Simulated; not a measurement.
Reactions of C₃H₈S (`CC(C)S`).

Isolated molecules relaxed with PBE0-D4/def2-TZVP; ΔE leaves out vibrations. CCSD(T)/CBS is the MP2 limit (def2-TZVPP, def2-QZVPP) plus CCSD(T) − MP2 in def2-TZVPP, frozen cores. This one scheme is used for every species, atoms too. Functionals use def2-TZVPP. Open shells (•) are unrestricted, without spin–orbit coupling. Spin–orbit coupling would lower the free atoms: a little for Cl. Elements past krypton have def2 core potentials. Bonds to Cd, Li, Te are less sure, by a few kJ/mol each and by 10 to 20 or more in all where they break to atoms, as the def2 sets lack core-valence functions. One conformer a species, not always the lowest.

| reaction | PBE0-D4 (kcal/mol) |
| --- | --- |
| `CC(C)S` + `F[C](F)F`• → `CC(C)[S]`• + trifluoromethane | -18.4 |
| `CC(C)S` + CH₃NH₂ → `CNC(C)C` + H₂S | 2.6 |
| `CC(C)S` + ethane → `CCC(C)S` + CH₄ | -1.8 |
| `CC(C)S` + `[OH][Cd][OH]` → `CC(C)[O][Cd][OH]` + H₂S | 6.6 |
| `CC(C)S` + `[Li][SH]` → `[Li][S]C` + `CCS` | 10.4 |
| `CC(C)S` + Cl• → `CC(C)[S]`• + HCl | -15.1 |
| `CC(C)S` + NH₃ → `CC(N)S` + CH₄ | 6.2 |
| `CC(C)S` + `B[TeH]` → `B[Te]C` + `CCS` | -0.7 |
| `CC(C)S` + `C[SiH](O)Cl` → `CO[SiH](C)Cl` + `CCS` | 13.9 |
| `CC(C)S` + `CNC=O` → `CN(C)C=O` + `CCS` | 5.4 |

Task: Give the CCSD(T)/CBS values in the same order. (Estimate.)

Result: The calculation gave: -20.8, 2.6, -2.3, 7.2, 11.4, -14.0, 7.2, -1.4, 14.9, 6.2 kcal/mol.

Largest T1 diagnostic: 0.017, for `[OH][Cd][OH]`.

Wall times of runs on species here: PBE0-D4/def2-TZVP vibrational analysis (24 runs), 1.5 s to 4.3 min each. They ran on 2 to 4 threads of various AMD EPYC, Arm Neoverse and Intel Xeon processors (where recorded), plus one NVIDIA H100 GPU for one of the runs. Some shared hosts and GPUs; development build.
